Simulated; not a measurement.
# Two structures, one formula

Two relaxed structures of C2H2OSe, singlet (PBE0-D4/def2-TZVP; forces vanish, vibrations not checked).

A:

O1  (0.747, -0.022, 0.008)
C2  (1.734, -0.760, -0.347)
C3  (-0.238, 0.775, -0.159)
Se4  (-1.863, -0.151, 0.105)
H5  (2.303, -0.918, 0.595)
H6  (-2.640, 1.072, -0.118)
(Å)

B:

```json
{"atom": "O1", "x (Å)": "1.9960", "y (Å)": "-0.4712", "z (Å)": "-0.2905"}
{"atom": "C2", "x (Å)": "0.8416", "y (Å)": "0.2456", "z (Å)": "0.4227"}
{"atom": "C3", "x (Å)": "-0.3134", "y (Å)": "-0.0944", "z (Å)": "-0.0286"}
{"atom": "Se4", "x (Å)": "-1.9565", "y (Å)": "-0.3935", "z (Å)": "-0.4482"}
{"atom": "H5", "x (Å)": "2.7106", "y (Å)": "-0.5346", "z (Å)": "0.3575"}
{"atom": "H6", "x (Å)": "1.7440", "y (Å)": "-1.3652", "z (Å)": "-0.5848"}
```

Computed with an electronic-structure code (basis: def2-TZVPP); correlated methods freeze the cores. Filled d shells of the heavier atoms are correlated. The def2 sets are not built for correlating such inner shells, so the correlated values are less sure here. B3LYP uses VWN-RPA correlation.

Problem. Which structure is lower at CCSD(T), and by how much? (Judge from chemistry; the value comes from the calculation.)

Solution. By the calculation: B, by 125.2 kJ/mol (electronic energy, against the other). By their contacts, A is C₂H₂OSe ([CH][O][C][SeH]) and B is C₂H₂OSe ([OH2][C][C][Se]).

All methods give the same order:

```json
{"method": "PBE-D4", "E(B) − E(A) (kJ/mol)": "-103.1"}
{"method": "r2SCAN-D4", "E(B) − E(A) (kJ/mol)": "-111.0"}
{"method": "PBE0-D4", "E(B) − E(A) (kJ/mol)": "-116.6"}
{"method": "B3LYP-D4", "E(B) − E(A) (kJ/mol)": "-108.5"}
{"method": "wB97M-V", "E(B) − E(A) (kJ/mol)": "-115.1"}
{"method": "HF", "E(B) − E(A) (kJ/mol)": "-78.7"}
{"method": "MP2", "E(B) − E(A) (kJ/mol)": "-170.5"}
{"method": "CCSD", "E(B) − E(A) (kJ/mol)": "-120.6"}
{"method": "CCSD(T)", "E(B) − E(A) (kJ/mol)": "-125.2"}
```

No T1 diagnostic of these runs exceeds 0.030. The T1 diagnostic is large here, which may signal multireference character or strong orbital relaxation, so CCSD(T) is less sure. The restricted Hartree–Fock reference is unstable towards an unrestricted one at one or more of these structures.

Labels in which every atom is bracketed show which atoms are joined, not bond orders.

For scale, one of the runs: CCSD(T)/def2-TZVPP, 169 basis functions, launched by `dft run in.yaml --threads 2 --pin off --events-out ev --progress --plain --max-ram 4352MiB`. The run took 23 s on 2 CPU threads of an AMD EPYC 9R45 (shared host), with 1.5 GiB of host memory at its peak.
